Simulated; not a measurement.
The gradient vanishes at this geometry of [HfF5]− (point group D5h).

```xyz
6

Hf     0.0000     0.0000     0.0000
F      2.0316     0.0000     0.0000
F      0.6278     1.9322     0.0000
F     -1.6436     1.1942     0.0000
F     -1.6436    -1.1942     0.0000
F      0.6278    -1.9322     0.0000
```
Charge -1, spin multiplicity 1.

Task: A frequency calculation with PBE/def2-TZVPD with def2 ECPs, restricted follows. What does it show?

Result: Saddle of order 2, 208i, 208i cm⁻¹. Modes (cm⁻¹): 208i, 208i, 143, 279, 279, 362, 362, 432, 432, 485, 485, 552. The lowest imaginary mode moves mainly F2, F3, F6. Stepping along it and relaxing lowers the energy by 87.1 kcal/mol: the bonds are kept, in a shape that is square pyramidal (that point against this one: F–Hf 1.96/1.99 against 2.03 Å; sorted bond angles differing by up to 39°), and the point group is then C4v (first-order saddle, 67i cm⁻¹). Further pushes lead 1.90 kcal/mol lower still, to a minimum (same bonds, trigonal bipyramidal; D3h). Spin–orbit coupling is left out, which matters for heavy atoms.
